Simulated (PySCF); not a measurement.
Here is a job for PySCF.
```python
from pyscf import gto, scf, dft, solvent

mol = gto.M(
    atom='''
C    -1.084113   -0.013124   -0.007639
Si    0.783837    0.009489    0.005523
H    -1.476513   -0.631801   -0.824419
H    -1.501048    0.993739   -0.135159
H    -1.491473   -0.416039    0.928089
''',
    basis='6-31g',
    charge=1,
    spin=0,
    verbose=4,
)

mf = dft.RKS(mol)
mf.xc = 'm062x'
mf = mf.PCM()
mf.with_solvent.method = 'SS(V)PE'
mf.with_solvent.eps = 8.93
mf.kernel()
mf.analyze()
```

Question: Predict the HOMO-LUMO gap from M062X/6-31G, SS(V)PE(dichloromethane) (PySCF).

Answer: 6.84 eV

Question: What number of basis functions does M062X/6-31G, SS(V)PE(dichloromethane) give?

Answer: 28

Question: Predict the nuclear repulsion energy from M062X/6-31G, SS(V)PE(dichloromethane).

Answer: 42.2939 Eh

Question: Predict the total energy from M062X/6-31G, SS(V)PE(dichloromethane).

Answer: -329.0548 Eh
